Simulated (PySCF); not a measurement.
Isomers of C7H13FO2.

All values: PBE0/pcSseg-1 (PySCF) at GFN2-xTB geometries, gas phase, one conformer each.

Task: Rank by the highest IAO charge on any atom, highest value first.
A. `[CH3:1][O:2][C@@H:3]([CH3:4])[C:5]([CH3:6])([CH3:7])[C:8](=[O:9])[F:10]` with C1–O2–C3–C4 74°, O2–C3–C5–C6 -59°, C3–C5–C8–O9 130°
B. `[CH3:1][CH2:2][O:3][C@@H:4]1[CH2:5][C@H:6]1[C@@H:7]([F:8])[O:9][CH3:10]` with C1–C2–O3–C4 -69°, C2–O3–C4–C5 166°, C5–C6–C7–F8 32°, C6–C7–O9–C10 173°
C. `[CH3:1][CH2:2][C@@H:3]1[CH2:4][O:5][CH2:6][C@@H:7]([CH2:8][F:9])[O:10]1` with C1–C2–C3–C4 -172°, C6–C7–C8–F9 -80°, C2–C3–C4–O5 -175°, C3–C4–O5–C6 60°, C4–O5–C6–C7 -59°, O5–C6–C7–C8 -70°

Result: A (+0.605 e), B (+0.355 e), C (+0.160 e).

All values together:

```tsv
SMILES	μ (D)	HOMO (eV)	LUMO (eV)	lowest IAO charge (e)	highest IAO charge (e)	lowest Hirshfeld charge (e)	highest Hirshfeld charge (e)
CCO[C@@H]1C[C@@H]1[C@@H](F)OC	2.07	-7.11	1.45	-0.437 (C)	+0.353 (C)	-0.137 (F)	+0.125 (C)
CO[C@@H](C)C(C)(C)C(=O)F	3.25	-7.72	-0.34	-0.442 (C)	+0.605 (C)	-0.214 (O)	+0.245 (C)
CCO[C@@H]1C[C@H]1[C@@H](F)OC	2.18	-6.90	1.55	-0.444 (C)	+0.355 (C)	-0.139 (O)	+0.129 (C)
CC[C@@H]1COC[C@@H](CF)O1	1.99	-7.03	1.44	-0.419 (C)	+0.160 (H)	-0.146 (O)	+0.051 (H)
```

Conformers: `[CH3:1][CH2:2][O:3][C@@H:4]1[CH2:5][C@@H:6]1[C@@H:7]([F:8])[O:9][CH3:10]` with C1–C2–O3–C4 -75°, C2–O3–C4–C5 175°, C5–C6–C7–F8 67°, C6–C7–O9–C10 175°; `[CH3:1][O:2][C@@H:3]([CH3:4])[C:5]([CH3:6])([CH3:7])[C:8](=[O:9])[F:10]` with C1–O2–C3–C4 74°, O2–C3–C5–C6 -59°, C3–C5–C8–O9 130°; `[CH3:1][CH2:2][O:3][C@@H:4]1[CH2:5][C@H:6]1[C@@H:7]([F:8])[O:9][CH3:10]` with C1–C2–O3–C4 -69°, C2–O3–C4–C5 166°, C5–C6–C7–F8 32°, C6–C7–O9–C10 173°; `[CH3:1][CH2:2][C@@H:3]1[CH2:4][O:5][CH2:6][C@@H:7]([CH2:8][F:9])[O:10]1` with C1–C2–C3–C4 -172°, C6–C7–C8–F9 -80°, C2–C3–C4–O5 -175°, C3–C4–O5–C6 60°, C4–O5–C6–C7 -59°, O5–C6–C7–C8 -70°.

Run times: 4 timed runs behind this (PBE0/pcSseg-1 NMR shielding; inputs of 23 atoms) took 50 to 69 s of wall time each, on one thread of Arm Neoverse V1 or Intel Xeon Platinum 8375C (where recorded). Some hosts were shared, so the times are rough.
